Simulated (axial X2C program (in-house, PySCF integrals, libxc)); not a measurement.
## FlH⁻: from the spin-free to the two-component result

Computed with an axial X2C code built on PySCF integrals. Spin-free means the one-electron spin-free X2C Hamiltonian; two-component (2c) means X2C with spin–orbit coupling and atomic mean-field two-electron Coulomb and Gaunt terms, so the difference of the two also holds small scalar two-electron terms. Basis: Fl dyall-av2z [13s15p12d7f], H dyall-av2z [6s2p] (cores contracted in-house); Gaussian nuclei, density fitting, unrestricted open shells. Masses: Fl 289 u (mass number), H 1.008 u.

Spin-free state: M_S = 1, Λ = 0 (beyond evenly filled blocks: π+α, π-α); fragments Fl- + H.

| level | Re (Å) | ωe (cm⁻¹) | μ (D) |
| --- | --- | --- | --- |
| PBE0 | 1.998 | 1306.6 | -2.61 |
| BP86 | 2.019 | 1262.4 | -2.52 |
| BLYP | 2.039 | 1226.0 | -2.58 |

Dipoles are positive if H is the positive end and refer to the centre of mass.

Two-component determinant lowest at the distance of the search:

Ω = 0 (closed shell); fragments Fl + H-.

```csv
level,Re (Å),ωe (cm⁻¹),μ (D)
PBE0,2.308,600.3,-6.39
BP86,2.300,624.4,-5.84
BLYP,2.368,559.1,-6.16
```

Problem. From the two tables, how do the constants change at the PBE0 level (2c against spin-free)?

Solution. At the PBE0 level Re rises by 0.310 Å and ωe falls by 706.3 cm⁻¹.

The state is one determinant whose occupation by symmetry is held fixed; it was picked as the lowest of a PBE0 search that is not exhaustive. De is not given where an atomic determinant may have missed its ground term or J level, or where the truncated virtual space spoils (T). Other states lie close and PBE0, whose exact exchange favours high spin, may order them wrongly; the determinant shown need not be the ground state. The nearest other spin-free determinant of the search, M_S = 0, Λ = 2, lies 0.54 eV up at the distance of the search. The 2c closed shell (π1/2)² is the Ω = 0⁺ component of the spin-free π² triplet, mixed with the ¹Σ⁺ state; no single spin-free determinant represents it. The highest occupied level of some functionals is positive through self-interaction error; at Hartree–Fock it is bound.

Run times: 6 timed runs behind this (inputs of 2 atoms) needed 3.7 to 9.4 s of wall time each (median 4.9 s), on one thread of Arm Neoverse N1. The hosts were shared, so the times are rough.
